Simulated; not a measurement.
Pt I, configuration [Xe] 4f14 5d9 6s1.

All-electron calculation, scalar-relativistic Kohn-Sham, LDA (Slater exchange, VWN5 correlation), spin-polarised, spherical densities, finite nucleus; open shells are filled with parallel spins first (spin-orbit coupling, left out, can overturn this in heavy ions); Fermi nuclear charge, rms radius 5.427 fm. Program: a radial shooting solver on a logarithmic mesh with Libxc functionals.

Energy parts (eV):
total: -500674.93
kinetic: 557951.97
electron-nucleus: -1244149.18
Hartree: 194881.30
exchange-correlation: -9359.01

Orbitals (lengths in bohr, moments of r in powers of bohr; r(90%) holds 90 % of the orbital's charge):
orbital  occ.  eigenvalue (eV)  r(90%)
1s up       1        -78333.11  0.0313
1s down     1        -78333.09  0.0313
2s up       1        -13763.51   0.112
2s down     1        -13763.45   0.112
2p up       3        -11937.24   0.106
2p down     3        -11937.19   0.106
3s up       1        -3232.618   0.275
3s down     1        -3232.579   0.275
3p up       3        -2700.512   0.282
3p down     3        -2700.473   0.282
3d up       5        -2121.230   0.264
3d down     5        -2121.178   0.264
4s up       1        -693.9212   0.596
4s down     1        -693.8466   0.596
4p up       3        -519.2720   0.642
4p down     3        -519.1953   0.642
4d up       5        -306.7808   0.700
4d down     5        -306.6904   0.700
4f up       7         -70.5182   0.834
4f down     7         -70.3930   0.833
5s up       1        -102.2987    1.36
5s down     1        -101.8562    1.36
5p up       3         -56.5093    1.61
5p down     3         -55.9567    1.60
5d up       5          -6.7078    2.72
5d down     4          -5.9194    2.72
6s up       1          -6.3166    4.32
6s down     0          -5.4584    4.44
6p up       0          -1.1610    7.18
6p down     0          -0.6661    8.33

The highest occupied level is 5d down at -5.919 eV. The electron density at the nucleus is 2.108e+06 e/bohr^3 (large components only). Summed over all electrons, <r^2> = 61.05 bohr^2, which gives a Langevin (diamagnetic) susceptibility term of -48.4 x 10^-6 cm^3/mol.

Timing: the calculation behind this needed 0.31 s on one thread (processor not recorded).
